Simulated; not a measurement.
# A rate constant, worked out

An elementary step of SiH₃Br, closed shell (SiH₃Br ([SiH3][Br]) → SiH₂ + HBr (still joined by a long Si–Br bond); Si–Br, Si–H broken or loosened, Br–H formed or tightened). The start structure is the reactant molecule, and the electronic barrier above it is 3.209 eV by CCSD(T) at an estimated basis limit (MP2 extrapolated from triple and quadruple zeta, plus CCSD(T) − MP2 in triple zeta). Basis: def2-TZVPP and def2-QZVPP; cores frozen in the correlated methods. Filled d shells of the heavier atoms are correlated. The def2 sets are not built for correlating such inner shells, so the correlated values are less sure here. Extrapolation: Hartree–Fock as exp(−7.88 √X), correlation as X^−2.97. Harmonic wavenumbers at PBE0-D4/def2-TZVP, in cm⁻¹:

Start: 430, 625, 625, 924, 944, 944, 2246, 2261, 2261.

Saddle: 519i, 149, 241, 468, 539, 985, 2068, 2081, 2386.

**Question.** Work out the transition-state-theory rate constant at 600 K from these numbers alone (harmonic vibrations; rotation, path degeneracy and anharmonicity left out), and the Wigner tunnelling factor. Use 1 cm⁻¹ = 1.2398 × 10⁻⁴ eV and k_B = 8.617 × 10⁻⁵ eV/K.

**Answer.** Zero-point energies, half the sums: start 11260/2 cm⁻¹ = 0.6980 eV; saddle, real modes only, 8917/2 cm⁻¹ = 0.5528 eV.
Barrier with zero-point energy: 3.209 + 0.5528 − 0.6980 = 3.0638 eV.
k_BT = 0.05170 eV, so the barrier is 59.26 k_BT.
Vibrational partition functions from the zero-point level, ln q = −Σ ln(1 − exp(−hν/k_BT)): start 1.295, saddle 2.857.
k = (k_BT/h) exp(ln q‡ − ln q) exp(−E0/k_BT), with log₁₀(k_BT/h in s⁻¹) = 13.10: log₁₀ k = 13.10 + (1.562 − 59.26)/2.3026 = -11.96, so k ≈ 1 × 10^(-12) s⁻¹.
Wigner factor: 1 + (hν‡/k_BT)²/24 = 1 + (1.24)²/24 = 1.06. A change of 1 kcal/mol (0.043 eV) in the barrier would change k by a factor of 2.3 at this temperature.

The T1 diagnostic stays at or below 0.010. The restricted Hartree–Fock reference is unstable towards an unrestricted one at one or more of these structures.

Losses and insertions of silylenes and their heavier kin drive the gas-phase chemistry of silicon and germanium vapour deposition.

Labels in which every atom is bracketed show which atoms are joined, not bond orders.

For scale, one of the runs: CCSD(T)/def2-TZVPP, 132 basis functions, launched by `dft run in.yaml --threads 2 --pin off --events-out ev --progress --plain --max-ram 4352MiB`. The run took 4.5 s on 2 CPU threads of an Intel Xeon 6975P-C (shared host), with 0.69 GiB of host memory at its peak.
